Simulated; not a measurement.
Tb2+, configuration [Xe] 4f8 6s1 (not the ground configuration).

All-electron calculation, scalar-relativistic Kohn-Sham, TASK exchange with Perdew-Wang LDA correlation, spin-polarised, spherical densities, finite nucleus; open shells are filled with parallel spins first (spin-orbit coupling, left out, can overturn this in heavy ions); meta-GGA in the generalised Kohn-Sham scheme; Fermi nuclear charge, rms radius 5.06 fm. Program: a radial shooting solver on a logarithmic mesh with Libxc functionals.

Energy parts (eV):
total: -318559.41
kinetic: 342793.38
electron-nucleus: -777144.19
Hartree: 122695.33
exchange-correlation: -6903.93

Orbitals (lengths in bohr, moments of r in powers of bohr; <r^-3> diverges for s and p1/2; r(90%) holds 90 % of the orbital's charge):
orbital  occ.  eigenvalue (eV)      <r^4>  r(90%)  <r^-3>
1s up       1        -51955.29  1.067e-06  0.0390       -
1s down     1        -51955.27  1.067e-06  0.0390       -
2s up       1        -8660.794  0.0001689   0.142       -
2s down     1        -8660.755  0.0001689   0.142       -
2p up       3        -7697.508  0.0001267   0.132   12090
2p down     3        -7697.471  0.0001267   0.132   12090
3s up       1        -1950.351   0.006510   0.352       -
3s down     1        -1946.798   0.006480   0.351       -
3p up       3        -1652.193   0.006840   0.357    2564
3p down     3        -1648.614   0.006801   0.356    2572
3d up       5        -1262.077   0.005445   0.338   343.0
3d down     5        -1259.297   0.005398   0.337   344.2
4s up       1        -412.9304     0.1609   0.779       -
4s down     1        -405.4785     0.1613   0.780       -
4p up       3        -313.9948     0.2112   0.835   574.9
4p down     3        -306.5082     0.2121   0.836   572.9
4d up       5        -177.3383     0.3313   0.936   64.60
4d down     5        -169.6403     0.3372   0.939   64.26
4f up       7         -28.0600      1.864    1.37   9.081
4f down     1         -20.6713      2.589    1.48   8.622
5s up       1         -72.6346      5.256    1.86       -
5s down     1         -68.5383      5.765    1.91       -
5p up       3         -47.2759      9.929    2.17   85.76
5p down     3         -44.2518      10.43    2.22   78.42
6s up       1         -16.8475      217.3    4.74       -

The highest occupied level is 6s up at -16.848 eV. The spin density at the nucleus is 56.43 e/bohr^3 (1s 0.36, 2s -0.89, 3s -23.92, 4s 6.77, 5s 25.58, 6s 48.53). Summed over all electrons, <r^2> = 47.14 bohr^2, which gives a Langevin (diamagnetic) susceptibility term of -37.3 x 10^-6 cm^3/mol. The density falls to 0.001 e/bohr^3 at r = 4.25 bohr.

Empty levels of this run are not shown, since the potential may be unsettled where no density lies.

The calculation behind this took 0.31 s of wall time on one thread (processor not recorded).
